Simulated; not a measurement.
Reactions of `O[SiH2]C[Si](O)(O)O`.

Gas-phase electronic energies from the program, PBE0-D4/def2-TZVP geometries. CCSD(T)/CBS adds triple-zeta CCSD(T) − MP2 to the extrapolated MP2 energy (def2 sets, frozen cores). This one scheme is used for every species, atoms too. Functionals use def2-TZVPP. No spin–orbit coupling; open shells (•) take unrestricted orbitals. Spin–orbit coupling would lower the free atoms: a little for C, O, Si. def2 core potentials past Kr. For Sn outer-core shells are correlated without core-valence functions, so the limit isn't a true one: a few kJ/mol of doubt a bond, and 10 to 20 or more in all where bonds break to atoms. Each species was taken in one conformer, which may not be the lowest.

```csv
reaction,CCSD/CBS(def2) (eV),ωB97M-V (eV),CCSD(T)/CBS(def2) (eV)
`O[SiH2]C[Si](O)(O)O` → `OC[Si](O)(O)O` + `[SiH2]`,4.79,4.77,4.84
`O[SiH2]C[Si](O)(O)O` → `C[SiH](O)[Si](O)(O)O`,0.48,0.53,0.48
`O[SiH2]C[Si](O)(O)O` + `N[Si](O)(O)O` → `O[SiH2]N[Si](O)(O)O` + `C[Si](O)(O)O`,-0.61,-0.58,-0.60
`O[SiH2]C[Si](O)(O)O` + `O[SiH2]S` → `O[SiH2]S[Si](O)(O)O` + `C[SiH2]O`,-0.46,-0.48,-0.48
`O[SiH2]C[Si](O)(O)O` + CH₃OH → `COC[SiH2]O` + `O[SiH](O)O`,1.35,1.36,1.37
`O[SiH2]C[Si](O)(O)O` → C• + 8 H• + 4 O• + 2 Si•,60.73,61.49,61.62
`O[SiH2]C[Si](O)(O)O` + `CO[SiH](C)O` → `CO[SiH](C)O[Si](O)(O)O` + `C[SiH2]O`,-1.21,-1.11,-1.16
`O[SiH2]C[Si](O)(O)O` → `[CH2][SiH2]O`• + `O[Si](O)O`•,4.44,4.63,4.55
`O[SiH2]C[Si](O)(O)O` + `O[SiH](Cl)Cl` → `O[SiH2]O[SiH](Cl)Cl` + `C[Si](O)(O)O`,-1.14,-1.05,-1.10
`O[SiH2]C[Si](O)(O)O` + `[NH2][SnH3]` → `N[Si](O)(O)O` + `O[SiH2][CH2][SnH3]`,-0.52,-0.43,-0.49
```

Largest T1 diagnostic: 0.014, for `[SiH2]`.

Wall times of runs on species here (3 to 19 atoms): PBE0-D4/def2-TZVPP single point (21 runs), 0.25 to 13 s each on 2 to 6 threads, plus one NVIDIA H100 GPU for 7 of the runs; PBE0-D4/def2-TZVP vibrational analysis (11 runs), 0.9 s to 2.7 min each on 2 to 4 threads. They ran on various AMD EPYC, Arm Neoverse and Intel Xeon processors (where recorded). Some hosts and some GPUs were shared, so the times are rough. The program was a development build.
